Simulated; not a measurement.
Someone proposes this structure and relaxes it. AlGaCl4, start arrangement: two intended bridges, planar ring.

```xyz
6

Al     0.0000     0.0000    -1.6742
Ga     0.0000     0.0000     1.6708
Cl     0.0000     0.0000    -3.9042
Cl     0.0000     0.0000     3.9108
Cl     1.7330     0.0000    -0.0017
Cl    -1.7330     0.0000    -0.0017
```
Charge 0, spin multiplicity 1.

Method: PBE-D3(BJ)/def2-TZVP, restricted.

After 12 energy evaluations the energy has fallen by 68.7 kcal/mol and it ends as separated AlCl3 + ClGa (closest contact Ga2···Cl5 4.1 Å), SMILES [Cl][Al]([Cl])[Cl].[Cl][Ga]. Against the start: No longer counted as bonds: Ga2–Cl5 (2.41 → 4.05 Å), Ga2–Cl6 (2.41 → 4.05 Å). The end point (C2v): not converged to a minimum (a soft mode at 18i cm⁻¹ is left).

Final geometry:
```xyz
6

Al     0.0000     0.0000    -1.9311
Ga     0.0000     0.0000     2.7391
Cl     0.0000     0.0000    -4.0126
Cl     0.0000     0.0000     4.9800
Cl     1.8056     0.0000    -0.8878
Cl    -1.8056     0.0000    -0.8878
```

Another start of this set ends 9.74 kcal/mol lower at this level (three-dimensional, 5 bonds (1 Al with 4 neighbours, 4 Cl with 1 neighbour, 1 Ga with 2 neighbours); C3v). Distances between the pieces and their soft modes are only loosely converged. Bonds are judged by distance (1.2 times the sum of covalent radii, 1.32 for bridging hydrogen, 1.5 where pieces are held stiffly; atoms across a flat four-ring of two O, N, S or halogen bridges, and doubly bridged s-block atoms, are not joined).
